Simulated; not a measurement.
Trend from Rf2+ to Hs2+: ionisation energy by Delta-SCF between NIST ground configurations, and size. All-electron calculation, scalar-relativistic Kohn-Sham, PBEsol, spin-unpolarised, spherical densities, point nucleus. Program: a radial shooting solver on a logarithmic mesh with Libxc functionals.

| species | configuration | configuration of the ion | IE (eV) | NIST (eV) | kind | -e(HOMO) (eV) | outermost | <r> outermost (bohr) |
|---|---|---|---|---|---|---|---|---|
| Rf2+ | [Rn] 5f14 7s2 | [Rn] 5f14 7s1 | 24.187 | 23.84 | theory | 20.417 (7s) | 7s | 2.81 |
| Db2+ | [Rn] 5f14 6d2 7s1 | [Rn] 5f14 6d2 | 24.581 | 23 | theory | 18.700 (6d) | 7s | 2.74 |
| Sg2+ | [Rn] 5f14 6d3 7s1 | [Rn] 5f14 6d3 | 25.857 | 25.8 | semi-emp. | 20.195 (6d) | 7s | 2.65 |
| Bh2+ | [Rn] 5f14 6d4 7s1 | [Rn] 5f14 6d4 | 27.075 | 26.7 | semi-emp. | 21.648 (6d) | 7s | 2.56 |
| Hs2+ | [Rn] 5f14 6d5 7s1 | [Rn] 5f14 6d4 7s1 | 28.491 | 29.3 | semi-emp. | 23.069 (6d) | 7s | 2.48 |

Reference values: NIST Atomic Spectra Database (exp. = measured, semi-emp. = semi-empirical, theory = theoretical value adopted there). Spin polarisation and multiplet splitting are left out, so open shells lie too high by an amount that depends on their filling. Spin-orbit splitting is averaged out at the scalar-relativistic level.

Beside tabulated values, note that spin-unpolarised runs miss the spin-polarisation part of the exchange energy of open shells, and scalar-relativistic runs lack spin-orbit coupling.

Run times: 10 timed runs behind this took 0.21 to 0.29 s of wall time each (median 0.26 s), on one thread (processor not recorded).
